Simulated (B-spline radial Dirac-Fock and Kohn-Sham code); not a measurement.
## Lr³⁺: scattering cross sections and density moments

System: the Lr³⁺ ion in the configuration 1s2 2s2 2p6 3s2 3p6 3d10 4s2 4p6 4d10 4f14 5s2 5p6 5d10 5f12 6s2 6p6 6d2 (an excited configuration).

Calculated with an atomic code on a B-spline grid, using Dirac-Fock orbitals of the configuration average with a finite nucleus.

| Property | Result |
| --- | --- |
| Sum of ⟨r⟩ | 49.92 bohr |
| Sum of ⟨r²⟩ | 51.38 bohr² |
| Sum of ⟨1/r⟩ | 975.14 per bohr |
| Langevin diamagnetic susceptibility | -40.7 × 10⁻⁶ cm³/mol |
| Lamb shielding (α²/3)Σ⟨1/r⟩ | 17310 ppm |

Coherent scattering is the Thomson cross section weighted by f₀², without anomalous dispersion; incoherent scattering is Klein-Nishina weighted by S. The Lamb formula is the non-relativistic shielding expression. Electron correlation is left out.

```csv
hν (keV),coherent (b),incoherent (b),incoherent per electron (b)
2,6087,2.706,0.0271
5,4508,8.715,0.0872
8.0478,3317,13.73,0.137
10,2787,16.45,0.164
17.4793,1625,24.40,0.244
50,406.1,37.30,0.373
200,41.39,36.78,0.368
500,7.848,27.93,0.279
```

Incoherent scattering overtakes coherent scattering between 200 and 500 keV.
